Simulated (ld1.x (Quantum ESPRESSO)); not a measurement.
Pseudopotential generation for zirconium: RRKJ, PBE, fully relativistic.

ld1.x (Quantum ESPRESSO) 7.5 was run on this input:

```
&input
   title='Zr', zed=40., rel=2, dft='PBE', iswitch=3,
   config='[Kr] 4d2.5 5s1.5 5p0', rel_dist='average',
   nld=5, rlderiv=2.65, eminld=-6.0, emaxld=5.0, deld=0.02
 /
 &inputp
   pseudotype=2, tm=.false., lloc=-1, rcloc=2.35,
   nlcc=.true., new_core_ps=.true., rcore=1.30,
   file_pseudopw='Zr.UPF', file_wfcaegen='ae.wfc', file_wfcncgen='nc.wfc', file_beta='beta', file_chi='chi'
 /
3
4S  1  0   2.00   0.00  1.60  1.60  0.0
4P  2  1   6.00   0.00  1.70  1.70  0.0
4D  3  2   2.50   0.00  2.45  2.45  0.0
 &test
   configts(1)='4s2 4p6 4d2.5 5s1.5 5p0'
 /
```

Command:

```bash
ld1.x < Zr.in > Zr.out
```

The program printed (shortened: banner, matrices, multipoles, cross overlaps and the repeated all-electron block are left out):

```
[... start of the log left out ...]

      Wfc   4P  rcut= 1.709  Estimated cut-off energy=       61.56 Ry
      This function has    0 nodes for 0 < r <    1.709

      Wfc   4D  rcut= 2.426  Estimated cut-off energy=       39.59 Ry
      This function has    0 nodes for 0 < r <    2.426

      Wfc   4D  rcut= 2.426  Estimated cut-off energy=       39.57 Ry
      This function has    0 nodes for 0 < r <    2.426

       Warning: n=2, l=0 expected 1 nodes, found 2
       Setting wfc to zero for this iteration
       (This warning will only be printed once per wavefunction)

     ------------------- End of pseudopotential generation -------------------

     Computing logarithmic derivative in   2.66416

       Warning: n=1, l=0 expected 0 nodes, found 1
       Setting wfc to zero for this iteration
       (This warning will only be printed once per wavefunction)

       Warning: n=2, l=1 expected 0 nodes, found 1
       Setting wfc to zero for this iteration
       (This warning will only be printed once per wavefunction)

       Warning: n=3, l=2 expected 0 nodes, found 1
       Setting wfc to zero for this iteration
       (This warning will only be printed once per wavefunction)

 %%%%%%%%%%%%%%%%%%%%%%%%%%%%%%%%%%%%%%%%%%%%%%%%%%%%%%%%%%%%%%%%%%%%%%%%%%%%%%
     Error in routine run_pseudo (1):
     Errors in PS-KS equation
 %%%%%%%%%%%%%%%%%%%%%%%%%%%%%%%%%%%%%%%%%%%%%%%%%%%%%%%%%%%%%%%%%%%%%%%%%%%%%%

     stopping ...
```

The run stopped because the pseudo-atom solver did not find the valence states with the expected number of nodes, which is the usual sign of a ghost state.

The run took about 1 s on one core of a shared server CPU.
